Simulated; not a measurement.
Dispersion coefficients C6 (hartree bohr^6) between ground-configuration atoms and ions, from the Casimir-Polder integral (3/pi) of alpha_A(iw) alpha_B(iw). Method: scalar-relativistic Kohn-Sham, LB94 model potential, spin-polarised, spherical densities, finite nucleus; open shells are filled with parallel spins first (spin-orbit coupling, left out, can overturn this in heavy ions); Fermi nuclear charge, rms radius of each element as measured or else 0.836 A^(1/3) + 0.57 fm; computed with a radial shooting solver on a logarithmic mesh with Libxc functionals. Response by self-consistent Sternheimer equations with the Hartree and adiabatic LDA kernel, the relativistic mass of each level held fixed and spin-orbit coupling left out. For heavy and open-shell atoms this level of theory can miss by tens of per cent.

C6,Sb+,Fr,Dy,Tc,Md+,P
Sb+,182.9,,,,,
Fr,584.5,2651,,,,
Dy,467.7,1963,1498,,,
Tc,329.0,1230,960.4,639.7,,
Md+,222.6,766.3,603.8,413.2,276.5,
P,191.7,650.7,518.2,357.1,234.7,205.6

Static polarisabilities (bohr^3): Sb+ ([Kr] 4d10 5s2 5p2) 23.02, Fr ([Rn] 7s1) 190.0, Dy ([Xe] 4f10 6s2) 114.2, Tc ([Kr] 4d5 5s2) 61.00, Md+ ([Rn] 5f13 7s1) 34.44, P ([Ne] 3s2 3p3) 27.58. The combination rule 2 Ca Cb / ((alpha_b/alpha_a) Ca + (alpha_a/alpha_b) Cb) gives 507.9 for Dy-P, against 518.2 from the integral.

Time and hardware: 6 timed runs behind this took 0.97 to 4.7 s of wall time each (median 3.1 s), on one thread (processor not recorded).
